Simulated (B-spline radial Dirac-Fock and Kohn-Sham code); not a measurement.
X-ray emission lines of Es⁸⁶⁺

System: the Es⁸⁶⁺ ion, configuration 1s2 2s2 2p6 3s2 3p1.

Input file task.json (cfg lists n, l and occupation; rrms is the nuclear radius in fm):

```json
{"items": [{
  "Z": 99,
  "q": 86,
  "cfg": [[1, 0, 2], [2, 0, 2], [2, 1, 6], [3, 0, 2], [3, 1, 1]],
  "A": 252,
  "rrms": 5.8505,
  "do": ["binding"]
}]}
```

Run with: `python xray_run.py task.json out`

Calculated with an atomic code on a B-spline grid, using multi-electron Dirac-Fock with separately optimised hole states, Breit and Lamb-shift corrections added in first order. A line energy is the difference of two single-hole energies; the list is a selection of electric-dipole transitions between resolved j subshells. The model has no electron correlation.

| line | energy (eV) | wavelength (Å) |
| --- | --- | --- |
| Kα1 | 118551.3 | 0.10458 |
| Kα2 | 112924.5 | 0.10979 |
| Lη | 20268.1 | 0.61172 |
| Lℓ | 14641.3 | 0.84681 |
